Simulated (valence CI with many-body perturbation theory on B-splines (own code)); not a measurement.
## Ac⁵⁰⁺: what the settings do

Computed by valence CI with perturbative core correlation (CI+MBPT): three valence electrons over a frozen Dirac-Fock core [Kr], a basis of 6 s, 6 p, 5 d, 5 f, 1 g functions for each j, with the one-electron correlation potential Σ1 (screened to all orders), the two-electron term Σ2, the three-electron term Σ3, Breit, model QED; selected single and double excitations, second order for the rest, scaled by the run's own slope (own B-spline code, finite nucleus).

No measured spectrum was set against this ion. As an estimate, large intervals hold to a few tenths of a per cent, small ones and those within an open d or f shell to about a per cent. Only levels of the ground parity were solved; by the run's estimate the other parity begins above the list, which can be wrong where configurations are misplaced.

The reference run has the lowest level (4d3/2^3) J=3/2 and an ionisation energy of 2834.12 eV. Its largest variational space holds 2403 state functions.

Levels are named by their leading jj configuration (3d3/2^4 stands for four electrons in 3d with j = 3/2), which in mixed levels can hold well under half, so a name can repeat and another be missing. Letters in brackets count levels of one name in rising energy.

Changed runs:
A. selection threshold (hartree) 2e-08 → 2e-07
B. shift of the energy in Σ1 (hartree) 0 → 31.211
C. correlating orbitals by l 3 3 3 3 1 → 4 4 0 0 0; natural orbitals for correlation on → off
D. highest l in the core sums 6 → 1 (bad on purpose)

Excitation energies of the reference run in cm⁻¹, and shifts in cm⁻¹:

| Level | Reference | A | B | C | D |
| --- | --- | --- | --- | --- | --- |
| (4d3/2^2 4d5/2) J=5/2 [a] | 363528 | 0 | +2063 | -669 | +1430 |
| (4d3/2^2 4d5/2) J=3/2 | 386320 | -0.1 | +2048 | -220 | +1278 |
| (4d3/2^2 4d5/2) J=9/2 | 407263 | 0 | +2059 | -30 | +6021 |
| (4d3/2^2 4d5/2) J=7/2 | 407668 | -0.1 | +2082 | -78 | +4107 |
| (4d3/2^2 4d5/2) J=1/2 | 409184 | 0 | +2059 | +142 | +862 |
| (4d3/2^2 4d5/2) J=5/2 [b] | 504989 | +0.1 | +2114 | +1074 | +219 |
| (4d3/2 4d5/2^2) J=7/2 [a] | 763479 | 0 | +4116 | -651 | +1545 |
| (4d3/2 4d5/2^2) J=9/2 | 785214 | 0 | +4137 | -420 | +3704 |
| (4d3/2 4d5/2^2) J=3/2 [a] | 802062 | 0 | +4127 | -94 | -2058 |
| (4d3/2 4d5/2^2) J=1/2 | 814728 | 0 | +4134 | +277 | -1227 |
| (4d3/2 4d5/2^2) J=5/2 [a] | 816866 | 0 | +4103 | +41 | +1545 |
| (4d3/2 4d5/2^2) J=11/2 | 824426 | -0.1 | +4133 | +144 | +7343 |
| Ionisation energy (eV) | 2834.12 | 0 | +0.66 | -0.16 | -1.80 |

Timing: 5 timed runs behind this needed 11 to 32 s of wall time each (median 31 s), on one thread of Arm Neoverse V2. The hosts were shared with other jobs.
